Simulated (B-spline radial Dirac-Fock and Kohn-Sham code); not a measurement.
## Atomic livermorium: differential elastic cross section for electrons at 160 eV

The computed values come from a radial B-spline solver: relativistic (Dirac) partial waves in the static field of the Dirac-Fock atom with Furness-McCarthy exchange, without polarisation or absorption potentials. Below a few hundred eV the neglected polarisation potential matters, most of all at small angles.

```
θ (°)  dσ/dΩ (Å²/sr)  Sherman function
    5           35.6             0.004
   10           21.2             0.012
   15           10.4             0.030
   20           4.89             0.065
   25           2.45             0.111
   30           1.36             0.144
   35          0.765             0.149
   40          0.381             0.116
   45          0.145            -0.024
   50         0.0437            -0.662
   55         0.0461            -0.822
   60         0.0940            -0.410
   65          0.133            -0.286
   70          0.139            -0.294
   75          0.121            -0.394
   80          0.103            -0.544
   85          0.101            -0.618
   90          0.110            -0.579
   95          0.111            -0.529
  100         0.0888            -0.534
  105         0.0469            -0.655
  110         0.0110            -0.994
  115         0.0116             0.822
  120         0.0616             0.462
  125          0.143             0.304
  130          0.211             0.247
  135          0.223             0.235
  140          0.164             0.265
  145         0.0667             0.390
  150        0.00385             0.873
  155         0.0529            -0.372
  160          0.256            -0.146
  165          0.590            -0.076
  170          0.965            -0.041
  175           1.26            -0.018
```

The total elastic cross section is 8.92 Å², the first transport cross section 2.01 Å² and the second, weighted with (3/2) sin²θ, 2.08 Å². The mean deflection is ⟨1 − cos θ⟩ = 0.225, and 9.3 % of the collisions scatter beyond 90°.

On this grid of angles the cross section has minima near 50°, 85°, 110°, 150°, from interference among the few low partial waves with large phase shifts.
